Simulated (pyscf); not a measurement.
TeH₂ + Cl–Ge:–Cl [singlet] → Cl–GeH(Cl)–TeH, an insertion (singlet surface; H–Te broken, Ge–Te, Ge–H formed). PySCF, gas phase, ωB97X-D3(BJ)/def2-SVP geometries. Energies in kcal/mol from the separated reactants.

Small-basis levels: PySCF, no dispersion term, spherical d functions. AM1 to PM7: differences of heats of formation from MOPAC, which are fitted to 298 K values and so differ in kind from electronic energies by zero-point and thermal terms. GFN2-xTB: tblite. Cost: rough CPU time at the saddle relative to B3LYP/6-31G*+LANL2DZ, from one job on a shared machine.

| level | barrier | reaction energy | cost |
|---|---|---|---|
| HF/6-31G*+LANL2DZ | 50.4 | -17.8 | 0.2 |
| MP2/6-31G*+LANL2DZ | 36.9 | -18.8 | 0.2 |
| SVWN5/6-31G*+LANL2DZ | 11.1 | -25.8 | 1.0 |
| BP86/6-31G*+LANL2DZ | 21.8 | -17.2 | 1 |
| PBE/6-31G*+LANL2DZ | 18.9 | -19.9 | 1 |
| B3LYP/LANL2DZ | 31.1 | -14.0 | 0.7 |
| M06-2X/6-31G*+LANL2DZ | 26.6 | -23.9 | 2 |
| B3LYP/6-311+G**+LANL2DZ | 30.0 | -12.9 | 1 |
| GFN2-xTB | 32.6 | -4.3 | – |
| AM1 | -7.4 | -30.9 | – |
| PM6 | 7.3 | -59.2 | – |
| PM7 | 30.7 | +20.1 | – |
| ωB97M-D3(BJ)/def2-TZVP | 27.2 | -22.3 | – |

Against the last row the barrier runs from -34.6 (AM1) to +23.2 kcal/mol (HF/6-31G*+LANL2DZ). At AM1 this geometry lies under one side, so the entry may be no barrier of that level: it is a single point on another level's saddle. ωB97M-D3(BJ)/def2-TZVP has limits of its own. On the reactant side the descent ends in an adduct with a Ge–Te contact, 14.9 kcal/mol under the separated species and 35.3 kcal/mol under the saddle at ωB97X-D3(BJ)/def2-TZVP. What is counted as formed (Ge–Te) is already present as a longer contact in the reactant adduct; forming that adduct is a step of its own. At ωB97X-D3(BJ)/def2-TZVP the barrier from the zero used here is 20.4 kcal/mol. This is the saddle that the search found; another between the same sides may lie lower. In the def2 sets elements up to Kr have no core potential. In the def2 sets elements past Kr carry core potentials, without spin-orbit coupling.
